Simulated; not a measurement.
Isolated molecules relaxed with PBE0-D4/def2-TZVP; ΔE leaves out vibrations. CCSD(T)/CBS is the MP2 limit (def2-TZVPP, def2-QZVPP) plus CCSD(T) − MP2 in def2-TZVPP, frozen cores. Functionals use def2-TZVPP. B3LYP here is the variant with VWN-RPA as its local correlation; programs differ in this. HSE06 is defined as in plane-wave codes. Each species was taken in one conformer, which may not be the lowest.

Consider the formal exchange of groups at a C–C bond: `CC(=O)CC(=O)C(F)(F)F` + `CS(=O)(=O)c1ccccc1` → `Cc1ccc(S(C)(=O)=O)cc1` + `O=CCC(=O)C(F)(F)F`.

```json
{"level": "BLYP-D4", "ΔE (kJ/mol)": "20.7", "difference from CCSD(T)/CBS": "-2.1"}
{"level": "r2SCAN-D4", "ΔE (kJ/mol)": "24.7", "difference from CCSD(T)/CBS": "1.9"}
{"level": "B97M-V", "ΔE (kJ/mol)": "23.6", "difference from CCSD(T)/CBS": "0.8"}
{"level": "r2SCANh-D4", "ΔE (kJ/mol)": "24.7", "difference from CCSD(T)/CBS": "1.9"}
{"level": "HSE06-D4", "ΔE (kJ/mol)": "22.0", "difference from CCSD(T)/CBS": "-0.8"}
{"level": "CAM-B3LYP-D4", "ΔE (kJ/mol)": "23.5", "difference from CCSD(T)/CBS": "0.7"}
{"level": "BLYP", "ΔE (kJ/mol)": "22.4", "difference from CCSD(T)/CBS": "-0.4"}
{"level": "B3LYP", "ΔE (kJ/mol)": "23.4", "difference from CCSD(T)/CBS": "0.6"}
{"level": "r2SCAN0", "ΔE (kJ/mol)": "25.1", "difference from CCSD(T)/CBS": "2.3"}
{"level": "BHLYP", "ΔE (kJ/mol)": "24.6", "difference from CCSD(T)/CBS": "1.8"}
{"level": "RPA@PBE/def2-TZVPP", "ΔE (kJ/mol)": "19.7", "difference from CCSD(T)/CBS": "-3.1"}
{"level": "HF/def2-SVP", "ΔE (kJ/mol)": "23.4", "difference from CCSD(T)/CBS": "0.6"}
{"level": "CCSD/def2-TZVPP", "ΔE (kJ/mol)": "21.8", "difference from CCSD(T)/CBS": "-1.0"}
{"level": "CCSD(T)/def2-TZVPP", "ΔE (kJ/mol)": "21.4", "difference from CCSD(T)/CBS": "-1.4"}
{"level": "HF/CBS(def2)", "ΔE (kJ/mol)": "25.6", "difference from CCSD(T)/CBS": "2.8"}
{"level": "MP2/CBS(def2)", "ΔE (kJ/mol)": "21.2", "difference from CCSD(T)/CBS": "-1.6"}
{"level": "CCSD(T)/CBS", "ΔE (kJ/mol)": "22.8", "difference from CCSD(T)/CBS": "0"}
```

Largest T1 diagnostic among the species: 0.014.

In def2-TZVPP, CCSD(T) changes the Hartree–Fock value by −3.9 kJ/mol (the triples alone add −0.4 kJ/mol) and MP2 changes it by −5.5 kJ/mol. Leaving LDA and LC-ωPBE aside and taking each functional with its dispersion term where it has one, the values, not all of them listed here, spread over 5.3 kJ/mol, from revPBE-D4 to r2SCANh-D4.

CCSD(T)/CBS has its own doubt, a few kJ/mol and more with outer-core shells, so smaller differences from it don't rank the levels.

Wall times of runs on species here (12 to 21 atoms): PBE0-D4/def2-TZVPP single point (4 runs), 2.9 to 11 s each on one NVIDIA H100 GPU, with 2 to 4 threads; CAM-B3LYP-D4/def2-TZVPP single point (4 runs), 2.9 to 9 s each on one NVIDIA H100 GPU, with 2 to 4 threads; revPBE-D4/def2-TZVPP single point (4 runs), 1.8 to 9.5 s each on one NVIDIA H100 GPU, with 2 to 4 threads; PBE-D4/def2-TZVPP single point (4 runs), 2.4 to 12 s each on one NVIDIA H100 GPU, with 2 to 4 threads; MP2/def2-QZVPP single point (4 runs), 5.5 to 15 s each on one NVIDIA H100 GPU, with 2 to 4 threads; PBE0-D4/def2-TZVP vibrational analysis (2 runs), 2 to 2.7 min each on one NVIDIA H100 GPU, with 2 threads. The processor was AMD EPYC 7R13. The hosts and some GPUs were shared, so the times are rough. The program was a development build.
